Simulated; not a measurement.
Results of a calculation; reference values are marked as such.
All-electron atom: the livermorium ion Lv35+ in [Hg] 6p1 (not the ground configuration). Code: a radial shooting solver on a logarithmic mesh with Libxc functionals. Model: scalar-relativistic Kohn-Sham, PBEsol, spin-unpolarised, spherical densities, finite nucleus; Fermi nuclear charge, rms radius 6.12 fm (estimated from 0.836 A^(1/3) + 0.57 fm).

X-ray form factor f0, the Fourier transform of the density (f0(0) = 81):

| sin(theta)/lambda (1/angstrom) | f0 (electrons) |
|---|---|
| 0.05 | 80.835 |
| 0.1 | 80.346 |
| 0.15 | 79.543 |
| 0.2 | 78.449 |
| 0.25 | 77.088 |
| 0.3 | 75.493 |
| 0.4 | 71.743 |
| 0.5 | 67.500 |
| 0.6 | 63.050 |
| 0.8 | 54.421 |
| 1 | 46.974 |
| 1.25 | 39.635 |
| 1.5 | 34.034 |
| 2 | 25.881 |

The calculation behind this took 0.12 s on one thread (processor not recorded).
